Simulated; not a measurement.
Two members of one family (Ln(fmdH)3), computed with an electronic-structure code in the gas phase; def2 core potentials for Gd, Sm, no spin–orbit coupling. The two geometries come from different levels. HOMO and LUMO are taken over both spins. With an open 4f shell the SCF may have ended above the lowest state. The structures are stationary points that may keep the symmetry of their start. Remarks come from the PBE and PBE0 runs and from stability tests at other levels; not every state was tested.

First: Sm(fmdH)3 (sextet, charge 0, r2SCAN-D4/def2-SVP geometry).

```
atom    x (Å)    y (Å)    z (Å)
 Sm1  -0.1005  -0.1783   0.0454
  N2   1.5296  -0.6413  -1.7104
  C3   2.4783   0.0129  -1.0528
  N4   2.2702   0.3344   0.2172
  H5   1.7565  -0.7966  -2.6888
  H6   3.4249   0.3036  -1.5622
  H7   3.0169   0.8924   0.6212
  N8  -1.9307  -1.7570  -0.2173
  C9  -1.5357  -2.4813   0.8213
 N10  -0.4369  -2.1180   1.4702
 H11  -2.8001  -2.0755  -0.6325
 H12  -2.1158  -3.3746   1.1440
 H13  -0.1853  -2.7386   2.2322
 N14  -0.9077   1.8885  -0.9524
 C15  -0.9262   2.4997   0.2239
 N16  -0.8227   1.7680   1.3257
 H17  -0.9229   2.5272  -1.7421
 H18  -1.0063   3.6085   0.2836
 H19  -0.7856   2.3261   2.1737
```

```
              level  HOMO (eV)  LUMO (eV)  gap (eV)
    PBE-D4/def2-SVP      -4.51      -4.04      0.47
   PBE-D4/def2-TZVP      -4.79      -4.28      0.51
r2SCAN-D4/def2-TZVP      -5.21      -3.99      1.22
   PBE0-D4/def2-SVP      -5.95      -2.39      3.56
  PBE0-D4/def2-TZVP      -6.18      -2.43      3.75
```

Metal–donor distances: 6 × N 2.43 to 2.44 Å. Remarks: spin-contaminated (⟨S²⟩ up to 8.90).

Second: Gd(fmdH)3 (octet, charge 0, PBE-D4/def2-SVP geometry).

```xyz
19

Gd    0.000    0.000    0.000
N    -1.338   -1.121    1.647
C    -2.146   -0.071    1.788
N    -1.906    1.012    1.050
H    -1.568   -1.916    2.246
H    -3.001   -0.097    2.510
H    -2.562    1.779    1.199
N     0.680   -1.850   -1.367
C    -0.108   -1.472   -2.373
N    -0.849   -0.377   -2.212
H     1.217   -2.700   -1.548
H    -0.145   -2.058   -3.326
H    -1.424   -0.134   -3.021
N     2.008    0.413    1.245
C     2.253    1.543    0.584
N     1.394    1.917   -0.363
H     2.705    0.176    1.952
H     3.157    2.161    0.817
H     1.633    2.795   -0.828
```

**Question.** Estimate the same table for the second.

**Answer.** 
| level | HOMO (eV) | LUMO (eV) | gap (eV) |
| --- | --- | --- | --- |
| PBE-D4/def2-SVP | -4.66 | -2.18 | 2.48 |
| PBE-D4/def2-TZVP | -4.95 | -2.46 | 2.50 |
| r2SCAN-D4/def2-TZVP | -5.17 | -0.66 | 4.51 |
| PBE0-D4/def2-SVP | -5.88 | 0.41 | 6.29 |
| PBE0-D4/def2-TZVP | -6.12 | 0.14 | 6.26 |

Metal–donor distances: 6 × N 2.40 Å.

Wall time of the runs with 19 atoms in the input: PBE-D4/def2-SVP single point (2 runs), 11 to 39 s each; PBE-D4/def2-SVP relaxation, 60 s; PBE0-D4/def2-SVP single point (2 runs), 18 s to 1.9 min each; PBE-D4/def2-TZVP single point (2 runs), 24 s to 2 min each; PBE0-D4/def2-TZVP single point (2 runs), 45 s to 3.1 min each; r2SCAN-D4/def2-TZVP single point (2 runs), 39 s to 4.8 min each; r2SCAN-D4/def2-SVP relaxation, 17 min. They ran on 4 threads of Arm Neoverse V1 or Arm Neoverse V2. Launch command: `dft run in.yaml --threads 4 --pin off --events-out ev --progress --plain --max-ram 6963MiB`. This isn't a like-for-like benchmark. The hosts were shared, so the times are rough. The program was a development build.
